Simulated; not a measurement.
The structure below was handed to an optimiser as a first guess. ZrOF2, start shape: trigonal planar.

```xyz
4

Zr     0.0395     0.0000     0.0000
O      2.3068     0.0000     0.0000
F     -1.1731     2.1003     0.0000
F     -1.1731    -2.1003     0.0000
```
Charge 0, spin multiplicity 1.

Question: Describe the outcome of relaxing it with PBE-D3(BJ)/def2-TZVP with def2 ECPs, restricted.

Answer: After 7 energy evaluations the energy has fallen by 552.4 kJ/mol and the intended bonds are there, in a shape that is trigonal planar. The end point (C2v): first-order saddle, 95i cm⁻¹. The lowest imaginary mode moves mainly O2, F3, F4, Zr1. The symmetry of the start probably held the run here.
Pushed off the saddle, the structure relaxes by a further 6.96 kJ/mol and now the bonds are those of the previous point, in a shape that is pyramidal, angles summing to 338° (now against before: sorted bond angles differing by up to 13°). The end point (Cs): minimum.

Final geometry:
```xyz
4

Zr     0.0122     0.0000     0.2728
O      1.6904     0.0000    -0.2474
F     -0.8512     1.6661    -0.2380
F     -0.8512    -1.6661    -0.2380
```

Bonds are judged by distance (1.2 times the sum of covalent radii, 1.32 for bridging hydrogen, 1.5 where pieces are held stiffly; atoms across a flat four-ring of two O, N, S or halogen bridges, and doubly bridged s-block atoms, are not joined).
